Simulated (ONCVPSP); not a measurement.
# Pseudopotential generation for Pa (Z = 91): ONCV, PBE, scalar-relativistic.

```
Element                 : Pa
Generator               : ONCVPSP 4.0.1
Type                    : optimised norm-conserving Vanderbilt (ONCV)
Functional              : PBE
Relativity              : scalar-relativistic
Frozen core             : [Xe] 4f14 5d10
Valence charge          : 13
Reference configuration : 5f2 6s2 6p6 6d1 7s2
Partial waves           : 6s+7s: rc 2.70 bohr, ncon 4, nbas 8, qcut 3.9 1/bohr, 2 projectors; 6p: rc 3.00 bohr, ncon 3, nbas 7, qcut 5.7 1/bohr, 1 projector; 6d: rc 4.00 bohr, ncon 3, nbas 8, qcut 3.7 1/bohr, 1 projector; 5f: rc 1.40 bohr, ncon 4, nbas 7, qcut 8.9 1/bohr, 1 projector
Local potential         : polynomial inside 1.00 bohr (lpopt 3, dvloc0 -1 Ha)
Core correction         : none
```

Problem. Estimate the cutoffs (Ha) at which the residual kinetic energy of the hardest occupied pseudo-wave falls to 1 and 0.1 mHa per electron.

Solution. 50 Ha and 98 Ha.

Problem. What does a ghost test show?

Solution. Ghosts flagged at negative energy: s at -205.0 eV, p at -141.6 eV, d at -47.8 eV; no localised positive-energy state flagged. A true bound ghost makes a file unfit for plane-wave use.

Problem. Which valence shell sets the plane-wave cutoff?

Solution. 5f: 50 Ha for 1 mHa per electron, against 8 Ha for 6p.

Its largest configuration-test error is -14 meV (5f2 6s2 6p6 6d1 7s0). 1 of 4 tests not solved or not reliable.

Time and hardware: the ONCVPSP run behind this needed 4.8 s on one thread (processor not recorded).
